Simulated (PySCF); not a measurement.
Two-component Hartree-Fock for Lr⁷²⁺ (lawrencium, charge +72)

Start: [Ar] 3d10 4s2 4p1; 4p1/2 filled at m_j = +1/2. Calculated with PySCF 2.14 in an even-tempered Gaussian basis (15 s from 15 bohr⁻², ratio 2.8; 14 p from 20 bohr⁻², ratio 2.8; 8 d from 35 bohr⁻², ratio 2.8; 4 f from 78 bohr⁻², ratio 3): generalised Hartree-Fock with the X2C-1e Hamiltonian and a Gaussian nucleus; one run each with spin-orbit coupling (SO) switched off, then screened by Boettger's factors.

| spinor shell | electrons | ε, spin-free (eV) | ε, screened SO (eV) | weight of nominal j (screened SO) | rms radius, screened SO (bohr) |
| --- | --- | --- | --- | --- | --- |
| 1s1/2 | 2 | -159063.8 | -158892.8 | 1.000 | 0.0127 |
| 2s1/2 | 2 | -35247.0 | -35190.9 | 1.000 | 0.0515 |
| 2p1/2 | 2 | -29050.6 | -34235.1 | 1.000 | 0.0426 |
| 3s1/2 | 2 | -12662.2 | -12642.6 | 1.000 | 0.131 |
| 3p1/2 | 2 | -10941.6 | -12223.7 | 1.000 | 0.123 |
| 3p3/2 | 4 | -10941.6 | -10509.8 | 1.000 | 0.143 |
| 3d3/2 | 4 | -9714.4 | -9903.9 | 1.000 | 0.123 |
| 3d5/2 | 6 | -9714.4 | -9576.2 | 1.000 | 0.128 |
| 4s1/2 | 2 | -6162.2 | -6156.5 | 1.000 | 0.271 |
| 4p1/2 | 1 | -5574.5 | -6011.6 | 1.000 | 0.260 |

Task: Where does 2p3/2 lie, and what is the 2p spin-orbit splitting (screened SO)?

Result: At -27384.2 eV, 6850.9 eV above 2p1/2.

```
   quantity     spin-free   screened SO
E (hartree)  -32558.80813  -32757.09670
        M_J           1/2           1/2
       ⟨J²⟩         1.159         0.750
       ⟨L²⟩         2.001         2.240
       ⟨S²⟩         0.750         0.989
```

Each row is a mean over spinors that exchange with the open shell spreads, by up to 12.629 eV (3p1/2).

Breit and QED terms are absent; they matter most for the inner s and p1/2 levels.

Densities and radii are taken from the X2C orbitals without a picture-change correction, which distorts them close to the nucleus.

Without spin-orbit coupling the j labels of p, d and f shells carry no meaning; the spin-free column gives the mean over the occupied spinors of each nl shell, and its ⟨J²⟩ belongs to a mixture of degenerate components.
